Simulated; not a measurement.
All-electron atom: Hs3+ in [Rn] 5f14 6d4 7s1.

Method: Dirac Kohn-Sham, PBE, spin-unpolarised, spherical densities, finite nucleus; open shells fill j = l - 1/2 first; Fermi nuclear charge, rms radius 5.97 fm (estimated from 0.836 A^(1/3) + 0.57 fm); computed with a radial shooting solver on a logarithmic mesh with Libxc functionals.

Energy parts (eV):
part                       energy
total                 -1166261.84
kinetic                1601206.21
electron-nucleus      -3167854.60
Hartree                 418122.52
exchange-correlation    -17735.97

Orbitals (lengths in bohr, moments of r in powers of bohr; r(max) is where P^2 peaks):
[
 {"orbital": "1s1/2", "occ.": "2", "eigenvalue (eV)": "-173503.7", "<r^4>": "7.873e-08", "r(max)": "0.005810"},
 {"orbital": "2s1/2", "occ.": "2", "eigenvalue (eV)": "-34652.91", "<r^4>": "9.692e-06", "r(max)": "0.03715"},
 {"orbital": "2p1/2", "occ.": "2", "eigenvalue (eV)": "-33704.10", "<r^4>": "5.157e-06", "r(max)": "0.02481"},
 {"orbital": "2p3/2", "occ.": "4", "eigenvalue (eV)": "-24872.18", "<r^4>": "0.00001385", "r(max)": "0.03611"},
 {"orbital": "3s1/2", "occ.": "2", "eigenvalue (eV)": "-9203.874", "<r^4>": "0.0003470", "r(max)": "0.1064"},
 {"orbital": "3p1/2", "occ.": "2", "eigenvalue (eV)": "-8745.146", "<r^4>": "0.0002824", "r(max)": "0.09709"},
 {"orbital": "3p3/2", "occ.": "4", "eigenvalue (eV)": "-6627.951", "<r^4>": "0.0005761", "r(max)": "0.1191"},
 {"orbital": "3d3/2", "occ.": "4", "eigenvalue (eV)": "-5908.123", "<r^4>": "0.0003495", "r(max)": "0.09031"},
 {"orbital": "3d5/2", "occ.": "6", "eigenvalue (eV)": "-5529.845", "<r^4>": "0.0004208", "r(max)": "0.09579"},
 {"orbital": "4s1/2", "occ.": "2", "eigenvalue (eV)": "-2589.352", "<r^4>": "0.006579", "r(max)": "0.2356"},
 {"orbital": "4p1/2", "occ.": "2", "eigenvalue (eV)": "-2367.897", "<r^4>": "0.006393", "r(max)": "0.2300"},
 {"orbital": "4p3/2", "occ.": "4", "eigenvalue (eV)": "-1773.831", "<r^4>": "0.01185", "r(max)": "0.2706"},
 {"orbital": "4d3/2", "occ.": "4", "eigenvalue (eV)": "-1427.765", "<r^4>": "0.01140", "r(max)": "0.2566"},
 {"orbital": "4d5/2", "occ.": "6", "eigenvalue (eV)": "-1328.149", "<r^4>": "0.01329", "r(max)": "0.2673"},
 {"orbital": "4f5/2", "occ.": "6", "eigenvalue (eV)": "-872.9416", "<r^4>": "0.01128", "r(max)": "0.2199"},
 {"orbital": "4f7/2", "occ.": "8", "eigenvalue (eV)": "-844.1027", "<r^4>": "0.01212", "r(max)": "0.2244"},
 {"orbital": "5s1/2", "occ.": "2", "eigenvalue (eV)": "-664.0453", "<r^4>": "0.09905", "r(max)": "0.4721"},
 {"orbital": "5p1/2", "occ.": "2", "eigenvalue (eV)": "-567.4174", "<r^4>": "0.1099", "r(max)": "0.4779"},
 {"orbital": "5p3/2", "occ.": "4", "eigenvalue (eV)": "-402.8532", "<r^4>": "0.2049", "r(max)": "0.5557"},
 {"orbital": "5d3/2", "occ.": "4", "eigenvalue (eV)": "-261.8650", "<r^4>": "0.2852", "r(max)": "0.5785"},
 {"orbital": "5d5/2", "occ.": "6", "eigenvalue (eV)": "-238.1105", "<r^4>": "0.3374", "r(max)": "0.6013"},
 {"orbital": "5f5/2", "occ.": "6", "eigenvalue (eV)": "-75.5857", "<r^4>": "0.9520", "r(max)": "0.6643"},
 {"orbital": "5f7/2", "occ.": "8", "eigenvalue (eV)": "-71.0886", "<r^4>": "1.063", "r(max)": "0.6780"},
 {"orbital": "6s1/2", "occ.": "2", "eigenvalue (eV)": "-134.4714", "<r^4>": "1.954", "r(max)": "0.9560"},
 {"orbital": "6p1/2", "occ.": "2", "eigenvalue (eV)": "-101.9129", "<r^4>": "2.747", "r(max)": "1.013"},
 {"orbital": "6p3/2", "occ.": "4", "eigenvalue (eV)": "-71.0835", "<r^4>": "6.016", "r(max)": "1.214"},
 {"orbital": "6d3/2", "occ.": "4", "eigenvalue (eV)": "-34.8857", "<r^4>": "19.86", "r(max)": "1.495"},
 {"orbital": "6d5/2", "occ.": "0", "eigenvalue (eV)": "-32.4251", "<r^4>": "24.65", "r(max)": "1.577"},
 {"orbital": "7s1/2", "occ.": "1", "eigenvalue (eV)": "-32.9918", "<r^4>": "57.58", "r(max)": "2.182"},
 {"orbital": "7p1/2", "occ.": "0", "eigenvalue (eV)": "-25.3502", "<r^4>": "100.8", "r(max)": "2.477"},
 {"orbital": "7p3/2", "occ.": "0", "eigenvalue (eV)": "-20.7897", "<r^4>": "191.9", "r(max)": "2.977"}
]

The highest occupied level is 7s1/2 at -32.992 eV. For comparison, the ionisation energy in NIST's Atomic Spectra Database is 37.7 eV (semi-empirical). In exact Kohn-Sham theory the highest level is minus the ionisation energy, but local and semilocal functionals leave it too shallow, through self-interaction and a potential that decays too fast; potentials with the right tail come closer.

Run on one thread of a shared host, so times are rough (Arm Neoverse N1): 0.29 s of CPU time, 0.29 s wall, 15 iterations on 2297 mesh points.

Beside tabulated values, note that spin-unpolarised runs miss the spin-polarisation part of the exchange energy of open shells.
